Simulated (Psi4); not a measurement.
Here is a job for Psi4.
```
memory 2 GB

molecule {
1 3
F     0.00000000    0.00000000    0.00000000
}

set {
  basis def2-sv(p)
  reference uks
}

energy('dsd-pbep86')
print_variables()
```

### Question
What is the computed number of basis functions (DSD-PBEP86/def2-SV(P) run with Psi4 1.11)?

### Answer
14

### Question
Give the total energy at the level DSD-PBEP86/def2-SV(P).

### Answer
-98.8585 Eh

### Question
What SCF-reference <S^2> does DSD-PBEP86/def2-SV(P) give?

### Answer
2.003

These values belong to the state on which the SCF converged, which isn't shown to be the lowest.
